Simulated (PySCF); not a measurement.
# `N#CC[C@H]1C(F)=C1Br`, C$_{5}$H$_{3}$BrFN

Molfile (atoms numbered from 1):
```
C5H3BrFN
     RDKit          3D

 11 11  0  0  0  0  0  0  0  0999 V2000
   -2.6059    1.5129   -0.4723 N   0  0  0  0  0  0  0  0  0  0  0  0
   -1.8749    0.6363   -0.4377 C   0  0  0  0  0  0  0  0  0  0  0  0
   -0.9382   -0.4611   -0.3797 C   0  0  0  0  0  0  0  0  0  0  0  0
    0.1875   -0.1450    0.5970 C   0  0  1  0  0  0  0  0  0  0  0  0
    1.5722   -0.6643    0.3608 C   0  0  0  0  0  0  0  0  0  0  0  0
    2.3227   -1.7416    0.4011 F   0  0  0  0  0  0  0  0  0  0  0  0
    1.4259    0.6053    0.1256 C   0  0  0  0  0  0  0  0  0  0  0  0
    2.0921    2.2438   -0.3979 Br  0  0  0  0  0  0  0  0  0  0  0  0
   -0.5401   -0.6320   -1.3841 H   0  0  0  0  0  0  0  0  0  0  0  0
   -1.4760   -1.3576   -0.0559 H   0  0  0  0  0  0  0  0  0  0  0  0
   -0.1598    0.0060    1.6171 H   0  0  0  0  0  0  0  0  0  0  0  0
  1  2  3  0
  2  3  1  0
  3  4  1  0
  4  5  1  0
  5  6  1  0
  5  7  2  0
  7  8  1  0
  7  4  1  0
  3  9  1  0
  3 10  1  0
  4 11  1  1
M  END
```

Method: GIAO wB97X-D/pcSseg-1 magnetisability, rotational g tensor and spin-rotation constants, non-relativistic, gas phase (PySCF). Geometry: GFN2-xTB.

The calculation is non-relativistic, which matters for the atoms heavier than Zn.

Question: Give the nuclear spin-rotation constants along the inertial axes (H = +C I·J) beside the isotropic shieldings.

Answer: Rotational constants 1.4234, 0.9753, 0.5942 GHz. A star marks the isotopologue with that one atom substituted, in its own axes.
| atom | isotope | Caa (kHz) | Cbb (kHz) | Ccc (kHz) | mean (kHz) | σ (ppm) |
| --- | --- | --- | --- | --- | --- | --- |
| N1 | 14N | 0.305 | 0.042 | 0.131 | 0.159 | -35.8 |
| F6 | 19F | 1.884 | 1.306 | -0.004 | 1.062 | 316.1 |
| Br8 | 79Br | 1.722 | 1.575 | 0.931 | 1.409 | 2164.3 |
| H9 | 1H | -0.137 | -0.125 | 0.010 | -0.084 | 30.0 |
| H10 | 1H | -0.025 | -0.059 | -0.066 | -0.050 | 29.0 |
| H11 | 1H | -0.136 | -0.106 | 0.015 | -0.076 | 28.9 |
| C2 | 13C* | 0.597 | 0.042 | 0.259 | 0.299 | 64.6 |
| C3 | 13C* | 0.207 | 0.172 | 0.079 | 0.153 | 161.3 |
| C4 | 13C* | 0.320 | 0.179 | 0.068 | 0.189 | 146.3 |
| C5 | 13C* | 0.595 | 0.345 | 0.175 | 0.372 | 26.3 |
| C7 | 13C* | 0.537 | 0.188 | 0.109 | 0.278 | 96.3 |

For the geometry as given, no vibrational averaging.

Question: How do the rotational constants and the g tensor change when H9, H10, H11 are replaced by deuterium?

Answer: Constants 1.3981, 0.9370, 0.5818 GHz; g -0.0195, -0.0081, -0.0086, against -0.0194, -0.0087, -0.0088 before.

Time and hardware: the PySCF run behind this (11 atoms in its input) needed 37 s of wall time on one thread of Arm Neoverse V1, with a peak memory of 0.89 GiB. The host was shared with other jobs, which can slow a run.
